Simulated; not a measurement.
`[SiH3]C(Cl)[TeH]` + `OB(O)F` → `OB(F)O[SiH3]` + `ClC[TeH]`  (ligand exchange at the Si–C bond)

Computed with an electronic-structure code on PBE0-D4/def2-TZVP structures; ΔE is electronic, products minus reactants. CCSD(T)/CBS adds triple-zeta CCSD(T) − MP2 to the extrapolated MP2 energy (def2 sets, frozen cores). DFT in def2-TZVPP. B3LYP here is the variant with VWN-RPA as its local correlation; programs differ in this. Elements past krypton have def2 core potentials. For Te outer-core shells are correlated without core-valence functions, which leaves a few kJ/mol of doubt a bond. Each species was taken in one conformer, which may not be the lowest.

Is it downhill or uphill in electronic energy at CCSD(T)/CBS, and by how much? (Estimate.)

Computed: Downhill: ΔE = -82.9 kJ/mol.

What do these levels give: PBE-D4, r2SCAN-D4, PBE0-D4, B3LYP-D4, ωB97M-V, B2PLYP, PBE, PBE0, B3LYP, HF/def2-TZVPP, MP2/def2-QZVPP, CCSD/CBS(def2)? (Best estimate.)

Computed: PBE-D4 -69.6, r2SCAN-D4 -83.2, PBE0-D4 -76.3, B3LYP-D4 -87.3, ωB97M-V -85.1, B2PLYP -91.8, PBE -74.6, PBE0 -80.7, B3LYP -95.6, HF/def2-TZVPP -117.8, MP2/def2-QZVPP -81.1, CCSD/CBS(def2) -88.3 kJ/mol.

Largest T1 diagnostic among the species: 0.012.

From PBE to PBE0 (25 % exact exchange), in def2-TZVPP and without D4, ΔE moves by −6.1 kJ/mol. In def2-TZVPP, CCSD(T) changes the Hartree–Fock value by +33.3 kJ/mol (the triples alone add +5.4 kJ/mol) and MP2 changes it by +36.3 kJ/mol. The D4 term adds +8.3 kJ/mol with B3LYP and +4.4 kJ/mol with PBE0; it sums over pairs of atoms, weighted by their polarisabilities, and B3LYP, whose exchange is more repulsive, gets the larger term.

Wall times of runs on species here (6 to 9 atoms): PBE-D4/def2-TZVPP single point (4 runs), 1.2 to 5.5 s each; r2SCAN-D4/def2-TZVPP single point (4 runs), 2 to 11 s each; MP2/def2-QZVPP single point (4 runs), 6 to 42 s each; CCSD(T)/def2-TZVPP single point (4 runs), 15 s to 4.7 min each. They ran on 2 to 4 threads of Arm Neoverse V1 (where recorded). Some hosts were shared, and the program was a development build.
